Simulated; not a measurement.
Results of a calculation; reference values are marked as such.
Species: the palladium ion Pd4+. Configuration: [Ar] 3d10 4s1 4p6 4d6 5p1 (not the ground configuration). Code: a radial shooting solver on a logarithmic mesh with Libxc functionals. Model: scalar-relativistic Kohn-Sham, HCTH/407, spin-polarised, spherical densities, point nucleus; open shells are filled with parallel spins first (spin-orbit coupling, left out, can overturn this in heavy ions).

Unscreened Slater integrals over Kohn-Sham orbitals (cm^-1). They are taken over the spin-up orbitals.

\begin{tabular}{lr}
integral & value \\ \hline
F0(5p,5p) & 81715 \\
F2(5p,5p) & 44535 \\
F0(5p,4d) & 99765 \\
F2(5p,4d) & 32650 \\
G1(5p,4d) & 11411 \\
G3(5p,4d) & 10659 \\
F0(5p,4p) & 102290 \\
F2(5p,4p) & 28009 \\
G0(5p,4p) & 5876.8 \\
G2(5p,4p) & 7728.7 \\
F0(5p,4s) & 103240 \\
G1(5p,4s) & 8167.3 \\
F0(4d,4d) & 166790 \\
F2(4d,4d) & 85316 \\
F4(4d,4d) & 56685 \\
F0(4d,4p) & 180520 \\
F2(4d,4p) & 91837 \\
G1(4d,4p) & 116300 \\
G3(4d,4p) & 72004 \\
F0(4d,4s) & 185780 \\
G2(4d,4s) & 87430 \\
F0(4p,4p) & 198550 \\
F2(4p,4p) & 104900 \\
F0(4p,4s) & 205730 \\
G1(4p,4s) & 140390 \\
F0(4s,4s) & 213900 \\
\end{tabular}

Derived for the open shells (J is the average intra-shell exchange parameter used in DFT+U). 4d: Racah B = F2/49 - 5 F4/441 = 1098 cm^-1, C = 35 F4/441 = 4499 cm^-1, C/B = 4.10, F4/F2 = 0.664, J = (F2 + F4)/14 = 10140 cm^-1. 5p: J = F2/5 = 8907 cm^-1.

Cost: the calculation behind this needed 0.27 s (wall time) on one thread (processor not recorded).
